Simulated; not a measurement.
Results of a calculation; reference values are marked as such.
Ce2+, 56 electrons, occupied as [Xe] 4f1.5 6p0.5 (fractional occupations, a model configuration).

Level of theory: Dirac Kohn-Sham, OLYP, spin-unpolarised, spherical densities, finite nucleus; open shells are shared between the two j in proportion to 2j + 1; Fermi nuclear charge, rms radius 4.8771 fm (a radial shooting solver on a logarithmic mesh with Libxc functionals).

Energy parts (eV):
total: -241294.27
kinetic: 258845.38
electron-nucleus: -587054.41
Hartree: 92718.79
exchange-correlation: -5804.03

Orbitals (lengths in bohr, moments of r in powers of bohr; r(90%) holds 90 % of the orbital's charge):
| orbital | occ. | eigenvalue (eV) | r(90%) | <r^2> | <1/r> |
|---|---|---|---|---|---|
| 1s1/2 | 2 | -40239.42 | 0.0443 | 0.0008211 | 63.33 |
| 2s1/2 | 2 | -6454.586 | 0.163 | 0.01300 | 14.93 |
| 2p1/2 | 2 | -6095.649 | 0.145 | 0.009533 | 14.91 |
| 2p3/2 | 4 | -5649.145 | 0.153 | 0.01079 | 13.51 |
| 3s1/2 | 2 | -1398.846 | 0.409 | 0.08856 | 5.391 |
| 3p1/2 | 2 | -1246.815 | 0.403 | 0.08344 | 5.305 |
| 3p3/2 | 4 | -1158.952 | 0.420 | 0.09096 | 4.954 |
| 3d3/2 | 4 | -893.3712 | 0.393 | 0.07440 | 4.822 |
| 3d5/2 | 6 | -874.4637 | 0.398 | 0.07654 | 4.733 |
| 4s1/2 | 2 | -291.8415 | 0.916 | 0.4588 | 2.232 |
| 4p1/2 | 2 | -235.3622 | 0.955 | 0.4903 | 2.128 |
| 4p3/2 | 4 | -216.5397 | 0.995 | 0.5318 | 2.013 |
| 4d3/2 | 4 | -123.8634 | 1.11 | 0.6356 | 1.794 |
| 4d5/2 | 6 | -120.5703 | 1.13 | 0.6525 | 1.765 |
| 4f5/2 | 0.642857 | -17.4881 | 1.94 | 1.640 | 1.196 |
| 4f7/2 | 0.857143 | -17.1669 | 1.96 | 1.678 | 1.185 |
| 5s1/2 | 2 | -53.3580 | 2.18 | 2.601 | 0.8712 |
| 5p1/2 | 2 | -38.0388 | 2.47 | 3.262 | 0.7722 |
| 5p3/2 | 4 | -35.3063 | 2.58 | 3.562 | 0.7335 |
| 6p1/2 | 0.166667 | -10.7555 | 6.31 | 21.58 | 0.2882 |
| 6p3/2 | 0.333333 | -10.3636 | 6.53 | 23.16 | 0.2778 |

The highest occupied level is 6p3/2 at -10.364 eV. Summed over all electrons, <r^2> = 51.82 bohr^2, which gives a Langevin (diamagnetic) susceptibility term of -41 x 10^-6 cm^3/mol. The density falls to 0.001 e/bohr^3 at r = 4.04 bohr.

Time and hardware: the calculation behind this needed 0.17 s (wall time) on one thread (processor not recorded).
